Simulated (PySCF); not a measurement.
PySCF 2.14 output of an unrestricted wB97X-V calculation on a single atom or ion in aug-cc-pwCVTZ-PP with ECP60MDF (8s7p6d4f1g, 96 functions), with scalar relativity through the core potential:

```
SCF conv_tol = 1e-09
number electrons alpha = 13  beta = 11
    N. Mardirossian and M. Head-Gordon.,  Phys. Chem. Chem. Phys. 16, 9904-9924 (2014)
cycle= 1 E= -261.577527020035  delta_E= -0.0108  |g|= 0.0272  |ddm|= 0.389
cycle= 2 E= -261.577928458482  delta_E= -0.000401  |g|= 0.00947  |ddm|= 0.0761
cycle= 3 E= -261.577968681651  delta_E= -4.02e-05  |g|= 0.00345  |ddm|= 0.0245
cycle= 4 E= -261.577976115068  delta_E= -7.43e-06  |g|= 0.000678  |ddm|= 0.0111
cycle= 5 E= -261.57797669046  delta_E= -5.75e-07  |g|= 0.00011  |ddm|= 0.00373
cycle= 6 E= -261.577976700748  delta_E= -1.03e-08  |g|= 8.61e-06  |ddm|= 0.00043
cycle= 7 E= -261.577976700814  delta_E= -6.58e-11  |g|= 1.53e-06  |ddm|= 3.15e-05
converged SCF energy = -261.577976700814  <S^2> = 2.004141  2S+1 = 3.0027594
```

The run itself started from symmetry-adapted Hartree-Fock orbitals and held the occupation by maximum overlap, on a logarithmic radial grid, so the iterations belong to that start.

Task: Which element, charge and spin multiplicity is this?

Result: At⁺ (astatine, charge +1), multiplicity 3; the state was [Xe] 4f14 5d10 6s1 6p5, high-spin 3P determinant (an excited configuration).

Energies and moments cover only the electrons outside the core potential. Spin-orbit coupling, absent here, splits the open shell strongly.
